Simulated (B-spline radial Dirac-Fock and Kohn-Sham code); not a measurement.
X-ray scattering factor of Rn⁵⁶⁺

System: the Rn⁵⁶⁺ ion in the configuration [Ar] 3d10 4s2.

Input of the calculation (task.json; shells as n, l, electrons):

```json
{"items": [{
  "Z": 86,
  "q": 56,
  "cfg": [[1, 0, 2], [2, 0, 2], [2, 1, 6], [3, 0, 2], [3, 1, 6], [3, 2, 10], [4, 0, 2]],
  "A": 222,
  "rrms": 5.6915,
  "do": ["scatter"],
  "s": [0.0, 0.05, 0.1, 0.15, 0.2, 0.25, 0.3, 0.35, 0.4, 0.45, 0.5, 0.6, 0.7, 0.8, 0.9, 1.0, 1.1, 1.2, 1.4, 1.6, 1.8, 2.0, 2.5, 3.0, 3.5, 4.0, 5.0, 6.0],
  "pz": [0, 0.1, 0.2, 0.3, 0.4, 0.5, 0.6, 0.8, 1.0, 1.2, 1.4, 1.6, 1.8, 2.0, 2.5, 3.0, 4.0, 5.0, 7.0, 10.0, 15.0, 20.0, 30.0, 40.0, 60.0, 100.0],
  "hv_scatter": [2000, 5000, 8047.8, 17479.3, 20000, 30000, 100000, 200000]
}]}
```

Launch: `python xray_run.py task.json out`

Method: relativistic Hartree-Fock (Dirac-Fock) wave functions, averaged over the configuration. Computed with a radial finite-basis atomic code. f₀ is the Fourier transform of the spherical electron density, S the Waller-Hartree incoherent function, and s = sin θ/λ.

```
s (Å⁻¹)      f₀       S
      0  30.000   0.000
   0.05  29.986   0.016
    0.1  29.945   0.063
   0.15  29.877   0.141
    0.2  29.782   0.249
   0.25  29.661   0.385
    0.3  29.514   0.548
   0.35  29.342   0.736
    0.4  29.145   0.946
   0.45  28.926   1.176
    0.5  28.684   1.425
    0.6  28.139   1.965
    0.7  27.518   2.549
    0.8  26.833   3.160
    0.9  26.094   3.783
      1  25.312   4.410
    1.1  24.498   5.035
    1.2  23.660   5.653
    1.4  21.953   6.867
    1.6  20.253   8.054
    1.8  18.604   9.216
      2  17.038  10.346
    2.5  13.583  12.948
      3  10.837  15.165
    3.5   8.771  17.059
      4   7.296  18.703
      5   5.602  21.341
      6   4.738  23.262
```

f₀ starts at the number of electrons, 30, and has fallen to half at s ≈ 2.29 Å⁻¹. The sum of ⟨r²⟩ over the electrons is 0.7442 bohr².
